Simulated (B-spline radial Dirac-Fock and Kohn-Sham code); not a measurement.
**Ionisation of each subshell: Fr⁴⁵⁺**

System: Fr⁴⁵⁺ in the configuration 1s2 2s2 2p6 3s2 3p6 3d10 4s2 4p6 4d6; nuclear rms radius 5.6951 fm (A = 223).

Input file task.json (cfg lists n, l and occupation; rrms is the nuclear radius in fm):

```json
{"items": [{
  "Z": 87,
  "q": 45,
  "cfg": [[1, 0, 2], [2, 0, 2], [2, 1, 6], [3, 0, 2], [3, 1, 6], [3, 2, 10], [4, 0, 2], [4, 1, 6], [4, 2, 6]],
  "A": 223,
  "rrms": 5.6951,
  "do": ["binding"]
}]}
```

Launch: `python xray_run.py task.json out`

Method: multi-electron Dirac-Fock with separately optimised hole states, Breit and Lamb-shift corrections added in first order. Computed with a radial B-spline solver. The model has no electron correlation. Energies are counted from the vacuum level.

All terms are in eV, carry their sign (relaxation lowers the binding energy) and add up to the binding energy; ⟨r⟩ is the mean radius of the orbital in the initial state.

```
subshell  −ε (Koopmans)  relaxation    Gaunt  retardation      QED  binding energy  ⟨r⟩ (bohr)
       K       103967.3      -68.30  -439.53        42.27  -210.14        103291.6       0.015
      L1        20919.1      -29.23   -53.06         4.14   -33.56         20807.3       0.061
      L2        20184.6      -34.44   -88.78         8.89    -1.78         20068.5       0.050
      L3        17271.2      -29.59   -58.31        13.31    -4.10         17192.5       0.060
      M1         6790.4       -8.27   -11.15         0.89    -8.05          6763.9       0.158
      M2         6463.6       -9.29   -18.31         1.59    -0.66          6437.0       0.149
      M3         5779.9       -7.75   -11.87         2.80    -1.11          5762.0       0.165
      M4         5263.3      -10.12    -8.35         0.78     0.58          5246.2       0.143
      M5         5121.8       -9.46    -6.00         0.85     0.21          5107.4       0.148
      N1         3020.5       -1.36    -3.49         0.35    -2.50          3013.5       0.324
      N2         2869.6       -1.48    -5.55         0.54    -0.19          2862.9       0.321
      N3         2656.2       -1.22    -3.60         0.93    -0.35          2652.0       0.346
    N4,5         2403.8       -1.32    -1.97         0.33     0.10          2400.9       0.341
```

For the deepest level, K (1s), the Breit terms make up -0.385 % of the binding energy, QED -0.203 % and orbital relaxation -0.066 %.

Going to the tabulated ground configuration of the next ion removes an electron from N4,5 (4d), computed at 2400.9 eV. NIST lists 2384 ± 4 eV as the ionisation energy of this species (theoretical), -16.91 eV from the computed value. Where a p, d or f shell is open in either ion the computed value averages over both j values and all terms, while the table refers to the lowest levels; that difference holds spin-orbit splitting (largest in heavy or highly charged ions), term energies where several electrons share open shells, and correlation, and it can reach 10 % or more.
